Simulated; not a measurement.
Single points on C3H9NbS3Se⁺, that is NbSe(SMe)3 with one electron fewer.

```yaml
crystal:
  periodic: [false, false, false]
  atoms:
    - {symbol: Nb, position_ang: [0.009265, 0.017527, -0.375839]}
    - {symbol: Se, position_ang: [0.005716, -0.064968, 1.922994]}
    - {symbol: S, position_ang: [2.170271, -0.419200, -1.195899]}
    - {symbol: C, position_ang: [2.951497, -1.646323, -0.065529]}
    - {symbol: H, position_ang: [3.094517, -1.195685, 0.934516]}
    - {symbol: H, position_ang: [3.930756, -1.916656, -0.505590]}
    - {symbol: H, position_ang: [2.322649, -2.551746, 0.018639]}
    - {symbol: S, position_ang: [-0.674282, 2.146936, -1.103926]}
    - {symbol: C, position_ang: [-0.072142, 3.378764, 0.126499]}
    - {symbol: H, position_ang: [-0.571821, 3.210440, 1.099019]}
    - {symbol: H, position_ang: [-0.328231, 4.381931, -0.265556]}
    - {symbol: H, position_ang: [1.023610, 3.299337, 0.250359]}
    - {symbol: S, position_ang: [-1.468675, -1.596909, -1.236960]}
    - {symbol: C, position_ang: [-2.885084, -1.734146, -0.067288]}
    - {symbol: H, position_ang: [-2.530193, -2.120583, 0.906460]}
    - {symbol: H, position_ang: [-3.610733, -2.439363, -0.516326]}
    - {symbol: H, position_ang: [-3.367120, -0.749367, 0.074428]}
basis:
  gaussian: {orbitals: def2-SVP}
total_charge: 1
magnetization: {spin_polarized: true, initial_magnetization: 1}
hamiltonian: {xc: pbe0, dispersion: d4}
scf: {omitted_lower_state_checks: [starts]}
output: {orbitals: {seedname: orbitals}}
```

The file start.molden holds the orbitals of an earlier run on this structure, at another level or in another basis.

```sh
$ dft run in.yaml --threads 4 --pin off --events-out ev --progress --plain --max-ram 4787MiB
```

It prints (some lines left out):

```
Functional definition: PBE0
2020 factors; integrals over basis functions are off by at most 1.2e-3 eV
mean field evaluation 1: about -102605.5203 eV, gradient 4.6e1 eV
mean field evaluation 2: about -102590.8690 eV, gradient 6.6e1 eV
mean field evaluation 4: about -102616.0259 eV, gradient 6.4e0 eV
mean field evaluation 8: about -102616.5031 eV, gradient 1.5e0 eV
mean field evaluation 16: about -102616.5199 eV, gradient 2.0e-2 eV
mean field evaluation 32: about -102616.5199 eV, gradient 1.7e-4 eV
mean field -102616.51992550 eV, -3771.0875512866 hartree, gradient 6.5e-6 eV, S^2 0.799094; 0 other end points of the search recorded, 0 dependent functions left out
reference -102616.51997761 eV, -3771.0875532019 hartree; 61, 60 occupied and 143, 144 virtual orbitals, 2020 factors
Total energy: -102617.02807205 eV, -3771.1062253278 hartree
Checks for a lower state left out: starts
```

Hardware: 4 threads of Intel Xeon on a shared host. Wall time 31 s, peak host memory 1.2 GiB.

First input, but with `gaussian: {orbitals: def2-SVP, initial_orbitals: start.molden}`, `hamiltonian: {xc: {name: B97M-V}}` (abridged; 2.2 min):

```
Functional definition: B97M-V
mean field evaluation 16: about -102620.2223 eV, gradient 2.2e-6 eV
mean field -102620.22230716 eV, -3771.2236113033 hartree, gradient 2.2e-6 eV, S^2 0.763082
Total energy: -102620.22240743 eV, -3771.2236149880 hartree
Checks for a lower state left out: starts
```

The first input with `gaussian: {orbitals: def2-SVP, initial_orbitals: start.molden}`, `hamiltonian: {xc: pbe, dispersion: d4}` (abridged; 16 s):

```
Functional definition: PBE
mean field evaluation 16: about -102612.9566 eV, gradient 1.7e-5 eV
mean field -102612.95663908 eV, -3770.9566029259 hartree, gradient 3.4e-6 eV, S^2 0.759708
Total energy: -102613.53106644 eV, -3770.9777127420 hartree
Checks for a lower state left out: starts
```

Geometry: PBE-D4/def2-SVP, that of the neutral singlet.

In the def2 sets Nb takes a core potential; there is no spin–orbit coupling. At B97M-V/def2-SVP, PBE-D4/def2-SVP the gap within one spin of the charge 1 doublet nearly closes, so an electron or hole may be smeared out by delocalisation error.
